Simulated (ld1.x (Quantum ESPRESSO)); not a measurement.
## Building the TM potential for selenium (Se) (PBEsol, scalar-relativistic).

The input file (ld1.x (Quantum ESPRESSO) 7.5):

```
&input
   title='Se', zed=34., rel=1, dft='PBESOL', iswitch=3,
   config='[Ar] 3d10 4s2 4p3',
   nld=3, rlderiv=1.60, eminld=-7.0, emaxld=5.0, deld=0.02
 /
 &inputp
   pseudotype=2, tm=.true., lloc=-2, rcloc=1.10,
   nlcc=.false.,
   file_pseudopw='Se.UPF', file_wfcaegen='ae.wfc', file_wfcncgen='nc.wfc', file_beta='beta', file_chi='chi'
 /
3
4S  1  0   2.00   0.00  1.45  1.45  0.0
4P  2  1   3.00   0.00  1.35  1.35  0.0
3D  3  2  10.00   0.00  1.05  1.05  0.0
 &test
   configts(1)='3d10 4s2 4p3'
 /
```

Command:

```bash
ld1.x < Se.in > Se.out
```

Resulting log (shortened: banner, matrices, multipoles, cross overlaps and the repeated all-electron block are left out):

```
Program LD1 v.7.5
     --------------------------- All-electron run ----------------------------

     Se
     scalar relativistic calculation

     atomic number is 34.00
     dft =PBESOL   lsd =0 sic =0 latt =0  beta=0.20 tr2=1.0E-14
     Exchange-correlation= PBESOL
                           (   1   4  10   8   0   0   0)
     mesh =1211 r(mesh) =  99.34906 a.u. xmin = -7.00 dx = 0.01250
     1 Ry =  13.60569312 eV, c = 137.03599908

     n l     nl                  e(Ry)          e(Ha)          e(eV)
     1 0     1S 1( 2.00)      -919.1727      -459.5864    -12505.9821
     2 0     2S 1( 2.00)      -118.8117       -59.4059     -1616.5160
     2 1     2P 1( 6.00)      -104.6254       -52.3127     -1423.5015
     3 0     3S 1( 2.00)       -16.4344        -8.2172      -223.6010
     3 1     3P 1( 6.00)       -11.9997        -5.9998      -163.2639
     3 2     3D 1(10.00)        -4.6752        -2.3376       -63.6098
     4 0     4S 1( 2.00)        -1.9753        -0.9877       -26.8760
     4 1     4P 1( 3.00)        -1.1332        -0.5666       -15.4177

     final scf error:  7.1E-15 reached in  41 iterations

     Etot =   -4855.808946 Ry,   -2427.904473 Ha,  -66066.646386 eV

     Ekin =    4954.611850 Ry,    2477.305925 Ha,   67410.928380 eV
     Encl =  -11685.462418 Ry,   -5842.731209 Ha, -158988.815655 eV
     Eh   =    2046.684112 Ry,    1023.342056 Ha,   27846.555942 eV
     Exc  =    -171.642491 Ry,     -85.821245 Ha,   -2335.315054 eV

     normalization and overlap integrals

     s(1S/1S) =  1.000000  <r> =   0.0441  <r2> =    0.0026  r(max) =   0.0287
     s(2S/2S) =  1.000000  <r> =   0.1961  <r2> =    0.0453  r(max) =   0.1651
     s(2P/2P) =  1.000000  <r> =   0.1712  <r2> =    0.0359  r(max) =   0.1318
     s(3S/3S) =  1.000000  <r> =   0.5745  <r2> =    0.3800  r(max) =   0.5021
     s(3P/3P) =  1.000000  <r> =   0.5898  <r2> =    0.4083  r(max) =   0.5021
     s(3D/3D) =  1.000000  <r> =   0.6301  <r2> =    0.4965  r(max) =   0.4544
     s(4S/4S) =  1.000000  <r> =   1.7440  <r2> =    3.4738  r(max) =   1.4898
     s(4P/4P) =  1.000000  <r> =   2.1154  <r2> =    5.1819  r(max) =   1.7527

     ------------------------ End of All-electron run ------------------------

     --------------------- Generating NC pseudopotential ---------------------

      Generating local potential from pseudized AE potential:
      Matching radius rcloc =   1.1000
      Enforcing V''(0)=0 (lloc=-2)

      Local pseudo, rcloc= 1.104 Estimated cut-off energy=    25.93 Ry

      Wfc   4S  rcut= 1.453  Using Troullier-Martins method

      Wfc   4P  rcut= 1.348  Using Troullier-Martins method

      Wfc   3D  rcut= 1.050  Using Troullier-Martins method

     ------------------- End of pseudopotential generation -------------------

     Computing logarithmic derivative in   1.59585
     Message from routine run_pseudo:
     Warning: convergence not achieved
     Computing logarithmic derivative in   1.59585
     Computing the partial wave expansion
     R is outside the sphere for l=    0 j= 0.00
     R is outside the sphere for l=    1 j= 0.00
     R is outside the sphere for l=    2 j= 0.00

     ---------------------- Testing the pseudopotential ----------------------

     Se
     scalar relativistic calculation

     atomic number is 34.00   valence charge is 16.00
     dft =PBESOL   lsd =0 sic =0 latt =0  beta=0.20 tr2=1.0E-14
     mesh =1211 r(mesh) =  99.34906 xmin = -7.00 dx = 0.01250

     n l     nl             e AE (Ry)        e PS (Ry)    De AE-PS (Ry)
     3 2     3D   1(10.00)       -4.67523       -4.67526        0.00003
     1 0     4S   1( 2.00)       -1.97535       -1.97536        0.00001
     2 1     4P   1( 3.00)       -1.13318       -1.13317       -0.00001

     eps = 5.6E-13  iter =201

     Etot =   -4855.808946 Ry,   -2427.904473 Ha,  -66066.646386 eV
     Etotps =  -254.266794 Ry,    -127.133397 Ha,   -3459.475967 eV

     Ekin =     301.727196 Ry,     150.863598 Ha,    4105.207636 eV
     Encl =    -532.679947 Ry,    -266.339974 Ha,   -7247.479896 eV
     Ehrt =     208.409428 Ry,     104.204714 Ha,    2835.554725 eV
     Ecxc =     -26.785647 Ry,     -13.392824 Ha,    -364.437294 eV
     Epseu=    -204.937824 Ry,    -102.468912 Ha,   -2788.321138 eV

     ---------------------- End of pseudopotential test ----------------------
```

Generation and configuration tests took about 2.9 s on one core of a shared server CPU.

Transferability test of the new file with ld1.x, input:

```
&input
   title='Se', zed=34., rel=1, dft='PBESOL', iswitch=2,
   config='[Ar] 3d10 4s2 4p3'
 /
 &test
   file_pseudo='Se.UPF', nconf=8,
   configts(1)='3d10 4s2 4p3',
   configts(2)='3d10 4s2 4p4',
   configts(3)='3d10 4s2 4p2',
   configts(4)='3d10 4s2 4p1',
   configts(5)='3d9 4s2 4p5',
   configts(6)='3d10 4s2 4p3.5',
   configts(7)='3d10 4s0 4p6',
   configts(8)='3d10 4s1 4p5'
 /
```

```bash
ld1.x < Se.test.in > Se.test.out
```

Pseudopotential blocks of its output, shortened (energy terms left out; the distinct warnings before each block abridged to one line each):

```
     Warning: convergence not achieved
     ---------------------- Testing the pseudopotential ----------------------

     n l     nl             e AE (Ry)        e PS (Ry)    De AE-PS (Ry)
     3 2     3D   1(10.00)       -4.67523       -4.67526        0.00003
     1 0     4S   1( 2.00)       -1.97535       -1.97536        0.00001
     2 1     4P   1( 3.00)       -1.13318       -1.13317       -0.00001

     eps = 6.6E-13  iter =201

     Etot =   -4855.808946 Ry,   -2427.904473 Ha,  -66066.646386 eV
     Etotps =  -254.266794 Ry,    -127.133397 Ha,   -3459.475967 eV

     ---------------------- End of pseudopotential test ----------------------

          Warning: convergence not achieved
     ---------------------- Testing the pseudopotential ----------------------

     n l     nl             e AE (Ry)        e PS (Ry)    De AE-PS (Ry)
     3 2     3D   1(10.00)       -3.90422       -3.91181        0.00759  !
     1 0     4S   1( 2.00)       -1.27091       -1.27180        0.00089
     2 1     4P   1( 4.00)       -0.47848       -0.47893        0.00045

     eps = 3.2E-12  iter =201

     Etot =   -4856.606378 Ry,   -2428.303189 Ha,  -66077.495998 eV
     Etotps =  -255.064627 Ry,    -127.532313 Ha,   -3470.331037 eV
     dEtot_ae =      -0.797432 Ry
     dEtot_ps =      -0.797833 Ry,   Delta E=       0.000401 Ry

     ---------------------- End of pseudopotential test ----------------------

          Warning: convergence not achieved
     ---------------------- Testing the pseudopotential ----------------------

     n l     nl             e AE (Ry)        e PS (Ry)    De AE-PS (Ry)
     3 2     3D   1(10.00)       -5.57281       -5.56060       -0.01221  !
     1 0     4S   1( 2.00)       -2.76859       -2.76692       -0.00167
     2 1     4P   1( 2.00)       -1.87353       -1.87246       -0.00107

     eps = 6.3E-12  iter =201

     Etot =   -4854.311980 Ry,   -2427.155990 Ha,  -66046.279128 eV
     Etotps =  -252.770097 Ry,    -126.385049 Ha,   -3439.112372 eV
     dEtot_ae =       1.496966 Ry
     dEtot_ps =       1.496697 Ry,   Delta E=       0.000269 Ry

     ---------------------- End of pseudopotential test ----------------------

          Warning: convergence not achieved
     Warning: n=3, l=2 expected 0 nodes, found 1
     ---------------------- Testing the pseudopotential ----------------------

     n l     nl             e AE (Ry)        e PS (Ry)    De AE-PS (Ry)
     3 2     3D   1(10.00)       -6.57481       -6.54648       -0.02833  !
     1 0     4S   1( 2.00)       -3.62854       -3.62474       -0.00379
     2 1     4P   1( 1.00)       -2.67908       -2.67668       -0.00240

     eps = 1.1E-12  iter =201

     Etot =   -4852.040763 Ry,   -2426.020381 Ha,  -66015.377641 eV
     Etotps =  -250.500256 Ry,    -125.250128 Ha,   -3408.229612 eV
     dEtot_ae =       3.768183 Ry
     dEtot_ps =       3.766538 Ry,   Delta E=       0.001646 Ry

     ---------------------- End of pseudopotential test ----------------------

          Warning: convergence not achieved
     ---------------------- Testing the pseudopotential ----------------------

     n l     nl             e AE (Ry)        e PS (Ry)    De AE-PS (Ry)
     3 2     3D   1( 9.00)       -4.75091       -4.77592        0.02501  !
     1 0     4S   1( 2.00)       -1.43493       -1.42485       -0.01008  !
     2 1     4P   1( 5.00)       -0.57243       -0.56523       -0.00721  !

     eps = 1.4E-12  iter =201

     Etot =   -4852.808566 Ry,   -2426.404283 Ha,  -66025.824135 eV
     Etotps =  -251.240608 Ry,    -125.620304 Ha,   -3418.302610 eV
     dEtot_ae =       3.000380 Ry
     dEtot_ps =       3.026186 Ry,   Delta E=      -0.025806 Ry

     ---------------------- End of pseudopotential test ----------------------

          Warning: convergence not achieved
     ---------------------- Testing the pseudopotential ----------------------

     n l     nl             e AE (Ry)        e PS (Ry)    De AE-PS (Ry)
     3 2     3D   1(10.00)       -4.27193       -4.27635        0.00442
     1 0     4S   1( 2.00)       -1.61014       -1.61070        0.00056
     2 1     4P   1( 3.50)       -0.79343       -0.79373        0.00030

     eps = 8.6E-12  iter =201

     Etot =   -4856.289578 Ry,   -2428.144789 Ha,  -66073.185709 eV
     Etotps =  -254.747580 Ry,    -127.373790 Ha,   -3466.017402 eV
     dEtot_ae =      -0.480631 Ry
     dEtot_ps =      -0.480787 Ry,   Delta E=       0.000155 Ry

     ---------------------- End of pseudopotential test ----------------------

          ---------------------- Testing the pseudopotential ----------------------

     n l     nl             e AE (Ry)        e PS (Ry)    De AE-PS (Ry)
     3 2     3D   1(10.00)       -4.13259       -4.13052       -0.00207
     1 0     4S   1( 0.00)       -1.38847       -1.38774       -0.00072
     2 1     4P   1( 6.00)       -0.56610       -0.56583       -0.00027

     eps = 2.8E-16  iter =  9

     Etot =   -4854.990904 Ry,   -2427.495452 Ha,  -66055.516356 eV
     Etotps =  -253.449054 Ry,    -126.724527 Ha,   -3448.350051 eV
     dEtot_ae =       0.818042 Ry
     dEtot_ps =       0.817740 Ry,   Delta E=       0.000302 Ry

     ---------------------- End of pseudopotential test ----------------------

          Warning: convergence not achieved
     ---------------------- Testing the pseudopotential ----------------------

     n l     nl             e AE (Ry)        e PS (Ry)    De AE-PS (Ry)
     3 2     3D   1(10.00)       -4.02104       -4.02365        0.00261
     1 0     4S   1( 1.00)       -1.33172       -1.33184        0.00012
     2 1     4P   1( 5.00)       -0.52374       -0.52385        0.00012

     eps = 2.0E-12  iter =201

     Etot =   -4855.806121 Ry,   -2427.903061 Ha,  -66066.607952 eV
     Etotps =  -254.264091 Ry,    -127.132046 Ha,   -3459.439196 eV
     dEtot_ae =       0.002825 Ry
     dEtot_ps =       0.002703 Ry,   Delta E=       0.000122 Ry

     ---------------------- End of pseudopotential test ----------------------
```
